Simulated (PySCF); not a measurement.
An unknown gives this computed stick spectrum. Level of theory: PySCF, TDDFT PBE0/def2-SVPD, vertical, gas phase, core orbitals frozen in the response. Geometries: PBE0-D3(BJ)/def2-SVP, one conformer each. Relativistic effects are left out although some hold elements past zinc.

```tsv
state	E (eV)	f	main configurations (H = HOMO, L = LUMO)
S1	6.06	0.0006	H→L (99%)
S2	6.22	0.131	H-1→L (97%)
S3	6.30	0.105	H→L+1 (95%)
S4	6.43	0.057	H-1→L+1 (94%)
S5	6.92	0.029	H-2→L (97%)
S6	6.98	0.0004	H→L+2 (67%), H-2→L+1 (28%)
S7	6.99	0.0092	H-2→L+1 (67%), H→L+2 (28%)
S8	7.29	0.013	H-1→L+2 (94%)
S9	7.49	0.0020	H→L+3 (84%), H→L+4 (11%)
S10	7.58	0.0070	H→L+4 (86%), H→L+3 (10%)
```

Triplets computed (Tamm–Dancoff): 5.33, 5.83, 6.00, 6.03 eV.

Question: Which candidate is it?
A. `[SiH3]OB1C=CBC=C1`
B. `O[B](O)[GeH]1[CH2]CCC[CH2]1`
C. `[GeH3][O]B1C=CBC=C1`
D. `c1ccc2c(c1)CCO2`

Answer: B. Its S1, at 6.06 eV, is the highest among the candidates; the nearest of the others has S1 at 4.86 eV. S1 is HOMO→LUMO (99%). Löwdin shares by element: HOMO carbon 47% or more, germanium 18% (atoms not listed hold the other 34%); LUMO oxygen 39%, boron 28%, hydrogen 13% or more (atoms not listed hold the other 20%). At the same level the other candidates give, for their lowest levels:
- `[SiH3]OB1C=CBC=C1`: 3.19 eV (f 0.000); 3.41 eV (f 0.003); 4.29 eV (f 0.001); 5.00 eV (f 0.003); 5.04 eV (f 0.252); T1 2.36 eV; HOMO -7.62, LUMO -3.07 eV
- `[GeH3][O]B1C=CBC=C1`: 3.20 eV (f 0.000); 3.46 eV (f 0.003); 4.34 eV (f 0.001); 5.00 eV (f 0.000); 5.05 eV (f 0.239); T1 2.40 eV; HOMO -7.53, LUMO -2.94 eV
- `c1ccc2c(c1)CCO2`: 4.86 eV (f 0.060); 5.68 eV (f 0.044); 5.85 eV (f 0.000); 6.34 eV (f 0.009); 6.59 eV (f 0.369); T1 3.91 eV; HOMO -6.17, LUMO -0.30 eV

Run times: 4 timed runs behind this (TDDFT PBE0/def2-SVPD; inputs of 16 to 22 atoms) took 3.4 to 8.2 min of wall time each, on one thread of Arm Neoverse N1 or Arm Neoverse V1 (where recorded). Some hosts were shared with other jobs.
